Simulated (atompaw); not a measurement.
**Br (Z = 35): PAW (atompaw) pseudisation with PBE, scalar-relativistic reference atom.**

Br (Z = 35), PAW, made with atompaw 4.2.0.5 (PBE, scalar-relativistic). Core [Ne], reference 3s2 3p6 3d10 4s1 4p6. Waves: 3s (bound): rc 0.95 bohr; 4s (bound): rc 0.95 bohr; 3p (bound): rc 0.90 bohr; 4p (bound): rc 0.95 bohr; 3d (bound): rc 0.70 bohr; 3d channel at -4.25 Ry: rc 0.70 bohr. Local part: troulliermartins scheme with l = 3 at 0 Ry, radius 0.95 bohr. Core correction: smooth core density matched at 0.85 bohr. Augmentation charge: sinc compensation charge, radius 0.90 bohr; PAW radius 0.95 bohr; waves and projectors: custom polynom2 7 10 vanderbiltortho.

(1) Does this generation succeed?

Results:

(1) No. atompaw 4.2.0.5 stopped with "atompaw: The overlap operator has at least one negative eigenvalue!": the overlap operator built from these waves and projectors is not positive definite.

Run time: the atompaw run behind this lasted 3.8 s of wall time on one thread (processor not recorded).
